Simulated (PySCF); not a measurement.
A PySCF script (with the pyscf-properties extension) for the NMR shieldings of SMILES [SiH3][C@@H](C(F)(F)Br)C1CC1, C5H9BrF2Si, on a GFN2-xTB geometry:

```python
import basis_set_exchange as bse
import numpy as np
from pyscf import gto, dft
from pyscf.prop import nmr

atoms = """
F     2.426392   -0.700060    0.223275
C     1.644849   -0.396521   -0.828296
F     2.405946    0.355808   -1.644709
Br    1.338237   -2.107001   -1.794851
C     0.386276    0.305543   -0.422322
Si    0.864666    1.951491    0.465109
C    -0.454609   -0.576627    0.469061
C    -1.900221   -0.244464    0.685388
C    -1.524519   -1.455443   -0.110966
H    -0.164766    0.530600   -1.340012
H     1.636548    1.608435    1.655126
H     1.633275    2.763406   -0.473014
H    -0.407775    2.578220    0.811473
H     0.091029   -0.965320    1.321476
H    -2.316717   -0.380373    1.671217
H    -2.308648    0.602755    0.155351
H    -1.683612   -1.432742   -1.178298
H    -1.675108   -2.431390    0.323335
"""
names = dict.fromkeys(["F", "C", "Br", "Si", "H"], "pcSseg-1")
basis = {el: gto.basis.parse(bse.get_basis(n, elements=[el], fmt="nwchem")) for el, n in names.items()}
mol = gto.M(atom=atoms, basis=basis, charge=0, verbose=0)
mf = dft.RKS(mol, xc="PBE0")
mf.grids.level = 2
mf.grids.alignment = dft.numint.BLKSIZE   # the property module wants whole blocks of grid points
mf.conv_tol = 1e-9
mf.kernel()

calc = nmr.RKS(mf)   # GIAO
C = mf.mo_coeff
Co = C[:, mf.mo_occ > 0]
resp = mf.gen_response(singlet=True, hermi=2)
def vind(x):   # induced exchange potential for any number of trial vectors
    d = np.einsum("pi,xij,qj->xpq", C, 2 * x.reshape(-1, C.shape[1], Co.shape[1]), Co, optimize=True)
    return np.einsum("xpq,pi,qj->xij", resp(d - d.transpose(0, 2, 1)), C, Co, optimize=True).ravel()
mo1, _ = nmr.rhf.solve_mo1(calc, with_cphf=vind)
sigma = calc.kernel(mo1)
for i, s in enumerate(sigma):   # ppm
    print("%2d %-2s %9.2f" % (i, mol.atom_pure_symbol(i), np.trace(s) / 3))
```

Task: Give the expected output.

Result: 
```
 0 F     224.34
 1 C      34.10
 2 F     208.75
 3 Br   1712.71
 4 C     138.72
 5 Si    418.62
 6 C     173.22
 7 C     179.89
 8 C     173.36
 9 H      30.68
10 H      27.69
11 H      27.56
12 H      27.96
13 H      30.81
14 H      30.96
15 H      31.58
16 H      30.99
17 H      30.74
```

These numbers come from an equivalent density-fitted implementation of the same equations, which agrees with the script to about 0.01 ppm for H and up to a few tenths of a ppm for heavy atoms, so last digits may differ.

Relativistic effects, spin–orbit coupling among them, are left out; they matter for Br and for the light atoms bonded to it.

Size and cost of the density-fitted run: 229 basis functions, 100 s wall time on 1 thread of an Arm Neoverse N1, shared host; peak memory 1 GiB.
